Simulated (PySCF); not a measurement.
H5AsFGa, singlet, at a GFN2-xTB geometry (such geometries of metal compounds can be far from the true shape) (in this run its highest filled SCF level lies above zero, so its values depend strongly on the basis, on diffuse functions most of all), atoms displaced at random by about 0.03 Å a coordinate; R2SCAN/STO-3G, gradient by finite differences (PySCF).

Here is a job for PySCF.
```python
from pyscf import gto, scf, dft

mol = gto.Mole()
mol.atom = '''
    Ga   -0.57812435    0.15868164    1.13870728
    H     0.07367368   -0.62707389    2.24200917
    H    -2.00237716   -0.17905437    0.47446784
    F    -0.17540717    1.85921625    1.11509267
    As    0.63297857   -0.58644520   -1.24135091
    H     1.70287328   -0.74352198   -2.33798688
    H    -0.01428733    0.55784809   -2.01813007
    H    -0.24039798   -1.46774865   -1.98741531
'''
mol.basis = 'sto-3g'
mol.verbose = 4
mol.build()

mf = dft.RKS(mol)
mf.xc = 'r2scan'
mf.conv_tol = 1e-11
mf.kernel()
scan, done = mf.as_scanner(), []
scan.scf_summary = {}
def energy(d):
    c = mol.atom_coords()
    c[4, 1] += d
    e = scan(mol.set_geom_(c, unit='Bohr', inplace=False))
    done.append(scan.converged)
    return e
h = 0.01
fd = (energy(h) - energy(-h)) / (2 * h)
print('dE/dx =', fd)
```

Output, abridged:

```
PySCF version 2.14.0

[INPUT] verbose = 4
[INPUT] num. atoms = 8
[INPUT] num. electrons = 78
[INPUT] charge = 0
[INPUT] spin (= nelec alpha-beta = 2S) = 0
[INPUT] symmetry False subgroup None
[INPUT] Mole.unit = angstrom
[INPUT] Symbol           X                Y                Z      unit          X                Y                Z       unit  Magmom
[...]
nuclear repulsion = 413.352844938689
number of shells = 24
number of NR pGTOs = 138
number of NR cGTOs = 46
basis = sto-3g
ecp = {}

******** <class 'pyscf.dft.rks.RKS'> ********
method = RKS
initial guess = minao
damping factor = 0
level_shift factor = 0
DIIS = <class 'pyscf.scf.diis.CDIIS'>
diis_start_cycle = 1
diis_space = 8
diis_damp = 0
SCF conv_tol = 1e-11
SCF conv_tol_grad = None
SCF max_cycles = 50
direct_scf = True
direct_scf_tol = 1e-13
XC library pyscf.dft.libxc version 7.1.2
    S. Lehtola, C. Steigemann, M. J. T. Oliveira, and M. A. L. Marques,  SoftwareX 7, 1–5 (2018)
XC functionals = r2scan
    J. W. Furness, A. D. Kaplan, J. Ning, J. P. Perdew, and J. Sun,  J. Phys. Chem. Lett. 11, 8208–8215 (2020)
    J. W. Furness, A. D. Kaplan, J. Ning, J. P. Perdew, and J. Sun,  J. Phys. Chem. Lett. 11, 9248–9248 (2020)
    J. W. Furness, A. D. Kaplan, J. Ning, J. P. Perdew, and J. Sun,  J. Phys. Chem. Lett. 11, 8208–8215 (2020)
    J. W. Furness, A. D. Kaplan, J. Ning, J. P. Perdew, and J. Sun,  J. Phys. Chem. Lett. 11, 9248–9248 (2020)
radial grids:
    Treutler-Ahlrichs [JCP 102, 346 (1995); DOI:10.1063/1.469408] (M4) radial grids

becke partition: Becke, JCP 88, 2547 (1988); DOI:10.1063/1.454033
pruning grids: <function nwchem_prune>
grids dens level: 3
symmetrized grids: False
atomic radii adjust function: <function treutler_atomic_radii_adjust>
small_rho_cutoff = 0
Set gradient conv threshold to 3.16228e-06
Initial guess from minao.
tot grids = 104632
init E= -4209.37737276201
[...]
cycle= 1 E= -4214.04308635805  delta_E= -4.67  |g|= 0.685  |ddm|= 2.96
[...]
cycle= 2 E= -4168.33968464878  delta_E= 45.7  |g|= 7.46  |ddm|= 11.9
[...]
cycle= 3 E= -4212.370015051  delta_E=  -44  |g|= 2.33  |ddm|= 10.7
[...]
cycle= 4 E= -4210.63452498769  delta_E= 1.74  |g|= 3.85  |ddm|= 3.22
[...]
cycle= 5 E= -4210.67904144426  delta_E= -0.0445  |g|=  3.8  |ddm|= 0.0708
[...]
cycle= 6 E= -4211.1077143015  delta_E= -0.429  |g|= 3.45  |ddm|=  1.2
[...]
cycle= 7 E= -4211.65959722638  delta_E= -0.552  |g|= 2.87  |ddm|= 2.41
[...]
cycle= 8 E= -4211.95607081558  delta_E= -0.296  |g|= 2.65  |ddm|= 1.61
[...]
[...]
converged SCF energy = -4214.32273030815
converged SCF energy = -4214.32297821179
[...]
initial guess = minao
damping factor = 0
level_shift factor = 0
DIIS = <class 'pyscf.scf.diis.CDIIS'>
diis_start_cycle = 1
diis_space = 8
diis_damp = 0
SCF conv_tol = 1e-11
SCF conv_tol_grad = None
SCF max_cycles = 50
direct_scf = True
direct_scf_tol = 1e-13
XC library pyscf.dft.libxc version 7.1.2
    S. Lehtola, C. Steigemann, M. J. T. Oliveira, and M. A. L. Marques,  SoftwareX 7, 1–5 (2018)
XC functionals = r2scan
    J. W. Furness, A. D. Kaplan, J. Ning, J. P. Perdew, and J. Sun,  J. Phys. Chem. Lett. 11, 8208–8215 (2020)
    J. W. Furness, A. D. Kaplan, J. Ning, J. P. Perdew, and J. Sun,  J. Phys. Chem. Lett. 11, 9248–9248 (2020)
    J. W. Furness, A. D. Kaplan, J. Ning, J. P. Perdew, and J. Sun,  J. Phys. Chem. Lett. 11, 8208–8215 (2020)
    J. W. Furness, A. D. Kaplan, J. Ning, J. P. Perdew, and J. Sun,  J. Phys. Chem. Lett. 11, 9248–9248 (2020)
radial grids:
    Treutler-Ahlrichs [JCP 102, 346 (1995); DOI:10.1063/1.469408] (M4) radial grids

becke partition: Becke, JCP 88, 2547 (1988); DOI:10.1063/1.454033
pruning grids: <function nwchem_prune>
grids dens level: 3
symmetrized grids: False
atomic radii adjust function: <function treutler_atomic_radii_adjust>
small_rho_cutoff = 0
Set gradient conv threshold to 3.16228e-06
tot grids = 104632
init E= -4214.32210470832
[...]
cycle= 1 E= -4214.32245291997  delta_E= -0.000348  |g|= 0.00336  |ddm|= 0.0365
[...]
cycle= 2 E= -4214.32165156803  delta_E= 0.000801  |g|= 0.0413  |ddm|= 0.146
[...]
cycle= 3 E= -4214.32245615264  delta_E= -0.000805  |g|= 0.0024  |ddm|= 0.134
[...]
cycle= 4 E= -4214.32245819335  delta_E= -2.04e-06  |g|= 0.00195  |ddm|= 0.0205
[...]
cycle= 5 E= -4214.32246005243  delta_E= -1.86e-06  |g|= 0.000609  |ddm|= 0.0047
[...]
cycle= 6 E= -4214.32246017916  delta_E= -1.27e-07  |g|= 0.000345  |ddm|= 0.00214
[...]
cycle= 7 E= -4214.32246022772  delta_E= -4.86e-08  |g|= 9.55e-05  |ddm|= 0.00103
[...]
cycle= 8 E= -4214.32246023106  delta_E= -3.34e-09  |g|= 3.92e-05  |ddm|= 0.00033
[...]
cycle= 9 E= -4214.32246023185  delta_E= -7.93e-10  |g|= 5.43e-06  |ddm|= 0.000342
[...]
cycle= 10 E= -4214.32246023187  delta_E= -1.82e-11  |g|= 6.37e-06  |ddm|= 0.000151
[...]
cycle= 11 E= -4214.32246023189  delta_E= -2.18e-11  |g|= 3.69e-07  |ddm|= 4.45e-05
[...]
cycle= 12 E= -4214.32246023189  delta_E=    0  |g|= 3.81e-08  |ddm|= 2.65e-06
[...]
Extra cycle  E= -4214.32246023189  delta_E= 9.09e-13  |g|= 6.64e-07  |ddm|= 3.34e-06
converged SCF energy = -4214.32246023189
dE/dx = -0.02589899477243307
```
